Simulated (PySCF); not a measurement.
A side-by-side comparison of computed properties.

First species: 2-isopropyliminopropane, C6H13N.
SMILES: `CC(C)=NC(C)C`

Second species: C5H7F2NO.
SMILES: `FC([C@H](C#N)CCO)F`

Levels: CAM-B3LYP/def2-SVPD for dipole moment, HOMO energy, LUMO energy, HOMO–LUMO gap, static isotropic polarisability and electronic spatial extent ⟨r²⟩ about the centre of nuclear charge; TDDFT CAM-B3LYP/def2-SVPD for lowest singlet excitation; TDA CAM-B3LYP/def2-SVPD for lowest triplet excitation (Tamm–Dancoff); GFN2-xTB for rotational constant A and rotational constant C. Geometries: GFN2-xTB. All species are isolated and taken at one optimised geometry, non-relativistic unless stated; the electronic structure was computed with PySCF and density fitting.

Dipoles, sizes and rotational constants follow the conformer. The torsions of the flexible species, by atom-mapped SMILES:
- `[CH3:1][C:2]([CH3:3])=[N:4][CH:5]([CH3:6])[CH3:7]`: C2–N4–C5–C6 -99°
- `[N:1]#[C:2][C@H:3]([CH2:4][CH2:5][OH:6])[CH:7]([F:8])[F:9]`: C2–C3–C4–C5 -48°, C3–C4–C5–O6 -67°, C2–C3–C7–F8 -57°, H–O6–C5–C4 -175°

Values for the first species:

| Property | Result |
| --- | --- |
| Dipole moment | 1.90 D |
| HOMO energy | -8.13 eV |
| LUMO energy | 1.23 eV |
| HOMO–LUMO gap | 9.36 eV |
| Lowest singlet excitation | 5.16 eV |
| Lowest triplet excitation (Tamm–Dancoff) | 4.45 eV |
| Static isotropic polarisability | 82.8 au |
| Electronic spatial extent ⟨r²⟩ about the centre of nuclear charge | 997 bohr² |
| Rotational constant A | 4.298 GHz |
| Rotational constant C | 1.418 GHz |

Question: Estimate the same properties for the second species, and the change in each.

Answer: 
| property | first | second | second less first |
| --- | --- | --- | --- |
| dipole moment | 1.90 D | 4.26 D | +2.36 D |
| HOMO energy | -8.13 eV | -10.19 eV | -2.06 eV |
| LUMO energy | 1.23 eV | 0.73 eV | -0.50 eV |
| HOMO–LUMO gap | 9.36 eV | 10.92 eV | +1.56 eV |
| lowest singlet excitation | 5.16 eV | 7.19 eV | +2.03 eV |
| lowest triplet excitation (Tamm–Dancoff) | 4.45 eV | 6.49 eV | +2.04 eV |
| static isotropic polarisability | 82.8 au | 68.2 au | -14.6 au |
| electronic spatial extent ⟨r²⟩ about the centre of nuclear charge | 997 bohr² | 1194 bohr² | +197 bohr² |
| rotational constant A | 4.298 GHz | 1.794 GHz | -2.504 GHz |
| rotational constant C | 1.418 GHz | 1.002 GHz | -0.416 GHz |

On the first: The principal polarisabilities are 70.8, 76.9 and 100.8 au; their mean is the isotropic value.

On the second: S1 lies 3.73 eV below the HOMO–LUMO gap; its leading configuration is HOMO→LUMO, weight 0.86. In wavenumbers S1 is 58000 cm⁻¹ (1 eV = 8065.54 cm⁻¹).

Time and hardware: of two timed runs behind this (TDDFT CAM-B3LYP/def2-SVPD; inputs of 16 to 20 atoms), the shorter took 1.7 min of wall time and the longer 2.4 min, on one thread of Arm Neoverse N1 (where recorded). Some hosts were shared with other jobs.
